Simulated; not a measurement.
Input:
A basis named .json is the Basis Set Exchange file of that set.

Input:
```yaml
crystal:
  periodic: [false, false, false]
  atoms:
    - {symbol: Ge, position_ang: [-0.00000000, -0.00000000, -0.35685678]}
    - {symbol: O, position_ang: [0.00000000, 0.00000000, 1.42742714]}
basis:
  gaussian:
    orbitals: def2-QZVPP.json
total_charge: 1
magnetization: {spin_polarized: true, initial_magnetization: 1}
correlation: {method: ccsd_t, electrons: outside_noble_gas}
```

In this run 15 core orbitals are frozen (Ge up to and including 3d, and O 1s). Predict the final energy.

-2150.27387 Eh (CCSD(T)/def2-QZVPP). The basis has 146 functions.
